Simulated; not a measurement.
The numbers below are computed, except where a source is named.
All-electron atom: neutral actinium in [Rn] 6d1 7s2. Level of theory: Dirac Kohn-Sham, PBEsol, spin-unpolarised, spherical densities, finite nucleus; open shells fill j = l - 1/2 first; Fermi nuclear charge, rms radius 5.6697 fm (a radial shooting solver on a logarithmic mesh with Libxc functionals).

Radial electron density D(r) = 4 pi r^2 rho(r):

```
   r/bohr * D(r) (the largest magnitude, 171, reaches the edge; | marks zero)
 0.000662 |  *
0.0009117 |    *
 0.001256 |       *
 0.001729 |            *
   0.0024 |                 *
 0.003305 |                        *
 0.004552 |                                *
 0.006268 |                                       *
 0.008633 |                                           *
  0.01189 |                                          *
  0.01637 |                                      *
  0.02255 |                                       *
   0.0313 |                                               *
   0.0431 |                                                      *
  0.05936 |                                                 *
  0.08174 |                                           *
   0.1126 |                                                   *
    0.155 |                                             *
   0.2135 |                               *
    0.294 |                                    *
   0.4081 |                           *
    0.562 |             *
    0.774 |         *
    1.066 |     *
    1.468 |  *
    2.021 | *
    2.784 |*
    3.834 *
    5.322 *
    7.329 *
    10.09 *
     13.9 *
```

D(r) has 4 maxima, at r = 0.00935, 0.0441, 0.123, 0.308 bohr, and minima at 0.0189, 0.0779, 0.220 bohr, inside which lie 2.05, 10.93, 30.19 electrons.

Cost: the calculation behind this took 0.25 s of wall time on one thread (processor not recorded).
